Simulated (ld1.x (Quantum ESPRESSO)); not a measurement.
Logarithmic derivatives: Pt (Z = 78), PAW

```
Element                 : Pt (Z = 78)
Generator               : ld1.x (Quantum ESPRESSO) 7.5
Type                    : PAW
Functional              : BLYP
Relativity              : scalar-relativistic
Frozen core             : [Kr] 4d10 4f14
Valence charge          : 18
Reference configuration : 5s2 5p6 5d8 6s0 6p0 (charge +2)
Partial waves           : 5s (bound): rcut 1.20, rcutus 1.45 bohr; 6s (bound, empty): rcut 1.20, rcutus 1.45 bohr; 5p (bound): rcut 1.45, rcutus 1.95 bohr; 6p (bound, empty): rcut 1.45, rcutus 1.95 bohr; 5d (bound): rcut 1.65, rcutus 1.75 bohr; 5d channel at 0.85 Ry: rcut 1.65, rcutus 1.75 bohr; 5f channel at 0.25 Ry: rc 2.10 bohr
Local potential         : the f channel
Core correction         : a·sin(br)/r model core, default radius (ld1.x builds one for every PAW set, though the input has nlcc=.false.)
Augmentation charge     : BESSEL, radius 1.10 bohr
```

The phase is arctan(r·u′/u) with u = r·R(r), unwrapped; energies in Ry, scanned from -11 to 5 Ry. A pole is an energy at which the radial function vanishes at the test radius. The pseudo phase is shifted by a multiple of π to meet the all-electron one at the reference energy, and phase errors are pseudo minus all-electron; the curves can meet again beyond the range given. Levels narrower than the energy grid can be missing from the lists of poles.

For each channel, where are the poles, and over which energies does the pseudopotential scatter like the atom?

```
channel  radius (bohr)  reference energy (Ry)  poles, all-electron  poles, pseudo  unbroken range about the reference energy with phases within 0.05 rad  phase error 1 Ry above the reference energy (rad)
      s           2.31                  -1.64          -8.99, 1.65    -8.99, 1.74                                                        the whole range                                             +0.002
      p           2.31                  -1.07          -5.53, 3.85    -5.53, 4.18                                                        the whole range                                             +0.006
      d           2.31                  -1.89                -1.26          -1.26                                                        the whole range                                             +0.000
      f           2.31                   0.25          -6.70, 3.24           3.27                                                             above -6.6                                             +0.001
```

The ghost test of this file was not conclusive. Its overlap operator is not positive definite in a basis up to 400 Ry (lowest eigenvalue p -0.13), so the file is unfit for use: the generalised eigenproblem breaks down once the basis is large enough, and its test numbers describe a broken file.

Phases in the p channel:

| E (Ry) | all-electron | pseudo |
| --- | --- | --- |
| -11.00 | 1.423 | 1.422 |
| -10.52 | 1.418 | 1.418 |
| -10.04 | 1.413 | 1.413 |
| -9.56 | 1.408 | 1.407 |
| -9.08 | 1.401 | 1.401 |
| -8.60 | 1.394 | 1.393 |
| -8.12 | 1.385 | 1.385 |
| -7.64 | 1.373 | 1.373 |
| -7.16 | 1.358 | 1.358 |
| -6.68 | 1.333 | 1.334 |
| -6.20 | 1.274 | 1.274 |
| -5.72 | -0.619 | -0.620 |
| -5.24 | -1.701 | -1.701 |
| -4.76 | -1.761 | -1.760 |
| -4.28 | -1.794 | -1.794 |
| -3.80 | -1.825 | -1.825 |
| -3.32 | -1.859 | -1.859 |
| -2.84 | -1.902 | -1.901 |
| -2.36 | -1.960 | -1.959 |
| -1.88 | -2.046 | -2.046 |
| -1.40 | -2.189 | -2.189 |
| -0.92 | -2.464 | -2.464 |
| -0.44 | -3.019 | -3.017 |
| 0.04 | -3.734 | -3.728 |
| 0.52 | -4.164 | -4.156 |
| 1.00 | -4.375 | -4.367 |
| 1.48 | -4.492 | -4.483 |
| 1.96 | -4.566 | -4.556 |
| 2.44 | -4.617 | -4.607 |
| 2.92 | -4.656 | -4.645 |
| 3.40 | -4.688 | -4.674 |
| 3.88 | -4.714 | -4.699 |
| 4.36 | -4.738 | -4.720 |
| 4.84 | -4.761 | -4.739 |

The calculation behind this took 19 s (wall time) on one thread (processor not recorded).
